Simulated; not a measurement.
Values are calculated unless marked as measured or tabulated.
All-electron atom: Md XCV in [He] 2s2 2p3.

Level of theory: Dirac Kohn-Sham, PBEsol, spin-unpolarised, spherical densities, finite nucleus; open shells fill j = l - 1/2 first; Fermi nuclear charge, rms radius 5.89 fm (estimated from 0.836 A^(1/3) + 0.57 fm) (a radial shooting solver on a logarithmic mesh with Libxc functionals).

Energy parts (Ry):
| part | energy |
|---|---|
| total | -38456.2371 |
| kinetic | 56251.1568 |
| electron-nucleus | -95844.5120 |
| Hartree | 1458.7093 |
| exchange-correlation | -321.5912 |

Orbitals (lengths in bohr, moments of r in powers of bohr; <r^-3> diverges for s and p1/2):
orbital  occ.  eigenvalue (Ry)  <r^-3>      <r^2>
1s1/2       2        -11614.74       -  0.0001982
2s1/2       2        -2892.435       -   0.002750
2p1/2       2        -2852.708       -   0.001827
2p3/2       1        -2373.276   53380   0.002873
3s1/2       0        -1202.074       -    0.01550
3p1/2       0        -1189.207       -    0.01337
3p3/2       0        -1050.507   17310    0.01748
3d3/2       0        -1038.645    3341    0.01221
3d5/2       0        -1008.172    2400    0.01327

The highest occupied level is 2p3/2 at -32290 eV. For comparison, the ionisation energy in NIST's Atomic Spectra Database is 32500 eV (theoretical). In exact Kohn-Sham theory the highest level is minus the ionisation energy, but local and semilocal functionals leave it too shallow, through self-interaction and a potential that decays too fast; potentials with the right tail come closer.

Beside tabulated values, note that spin-unpolarised runs miss the spin-polarisation part of the exchange energy of open shells.

Timing: the calculation behind this took 0.06 s of wall time on one thread (processor not recorded).
